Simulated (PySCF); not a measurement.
Symmetry of computed structures. Computed with PBE0-D3(BJ)/def2-SVP geometry optimisation, gas phase in PySCF 2.14.0. The symmetry is that of the one conformer found, every atom within 0.08 Å of its image; none is proved a minimum here. Atoms past krypton carry def2 core potentials.

Q: 2-chlorothiophene (`Clc1cccs1`): symmetry, top, dipole?

A: Cs; asymmetric top; symmetry number 1; 2 operations, which sort the 9 atoms into 9 sets; dipole 1.44 D, in the ab plane, which is the mirror; A, B, C = 5382, 1872, 1389 MHz.

Q: Point group, rotor type and polarity of `[CH3:1][CH2:2][C@H:3]([CH3:4])[P:5]([C@@H:6]([CH3:7])[CH2:8][CH3:9])[C@@H:10]([CH3:11])[CH2:12][CH3:13]` with C1–C2–C3–C4 -72°, C2–C3–P5–C6 179°, C3–P5–C6–C7 55°, P5–C6–C8–C9 167°, C3–P5–C10–C11 -18°?

A: C1; asymmetric top; symmetry number 1; this conformer is chiral (no improper operation); dipole 1.19 D.

Q: What symmetry has `[F][Sn][F]`?

A: C2v; asymmetric top; symmetry number 2; 4 operations, which sort the 3 atoms into 2 sets; dipole 3.65 D, along b, the twofold axis; A, B, C = 10183, 6389, 3926 MHz.

Run times: 3 timed runs behind this (PBE0-D3(BJ)/def2-SVP geometry optimisation; inputs of 3 to 40 atoms) took 4.7 s to 14 min of wall time each, on one thread of Arm Neoverse V1 or Arm Neoverse V2 (where recorded). Some hosts were shared, so the times are rough.
